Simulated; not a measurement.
The einsteinium ion Es95+, configuration [He] 2s2 (the NIST ground configuration). Calculated with a radial shooting solver on a logarithmic mesh with Libxc functionals: scalar-relativistic Kohn-Sham, PBEsol, spin-polarised, spherical densities, finite nucleus; Fermi nuclear charge, rms radius 5.85 fm (estimated from 0.836 A^(1/3) + 0.57 fm).

Unscreened Slater integrals over Kohn-Sham orbitals (eV). They are taken over the spin-up orbitals. Empty in this configuration: 2p.

integral    value
F0(2s,2s)  498.62
F0(2s,1s)  717.45
G0(2s,1s)  81.445
F0(2s,2p)  510.40
G1(2s,2p)  297.59
F0(1s,1s)  2162.6
F0(1s,2p)  729.40
G1(1s,2p)  139.75
F0(2p,2p)  532.57
F2(2p,2p)  250.43

Time and hardware: the calculation behind this took 0.06 s on one thread (processor not recorded).
